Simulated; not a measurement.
Neutral meitnerium inside a hard spherical wall (all orbitals vanish at R), configuration held at [Rn] 5f14 6d7 7s2 and not refilled when levels cross. Method: scalar-relativistic Kohn-Sham, PBE, spin-polarised, spherical densities, finite nucleus; open shells are filled with parallel spins first (spin-orbit coupling, left out, can overturn this in heavy ions); Fermi nuclear charge, rms radius 6.02 fm (estimated from 0.836 A^(1/3) + 0.57 fm); computed with a radial shooting solver on a logarithmic mesh with Libxc functionals. Eigenvalues in eV for spin up, with the zero of energy where the potential of the charges vanishes at infinity; a dash marks a level that is unbound or too diffuse for the functional's potential to be trusted. A positive occupied level is held by the wall or, in an anion where self-interaction has pushed it up, behind a barrier. The pressure on the wall is -dE/dV.

| R (bohr) | E (hartree) | kinetic (hartree) | e(6p) | e(5f) | e(7s) | e(6d) | e(7p, empty) | e(7d, empty) | pressure (GPa) |
|---|---|---|---|---|---|---|---|---|---|
| free | -43589.3718 | 56377.888 | -51.135 | -50.050 | -8.606 | -6.576 | - | - | 0 |
| 15 | -43589.3718 | 56377.888 | -51.135 | -50.050 | -8.606 | -6.576 | -1.193 | - | < 0.0001 |
| 12 | -43589.3718 | 56377.888 | -51.134 | -50.050 | -8.606 | -6.576 | -1.167 | 2.069 | 0.000121 |
| 7 | -43589.3655 | 56377.949 | -50.857 | -49.766 | -8.384 | -6.330 | -0.217 | 6.753 | 0.426 |
| 3.5 | -43588.2184 | 56383.863 | -40.387 | -38.155 | 4.324 | 3.917 | 22.677 | 50.189 | 366 |
| 2.5 | -43582.1502 | 56410.140 | -19.541 | -14.026 | 47.126 | 30.164 | 86.939 | 138.96 | 5600 |
| 2 | -43567.0297 | 56471.401 | 13.508 | 19.541 | 128.95 | 75.323 | 195.36 | 271.61 | 32300 |

Run times: 7 timed runs behind this needed 0.32 to 0.38 s of wall time each (median 0.36 s), on one thread (processor not recorded).
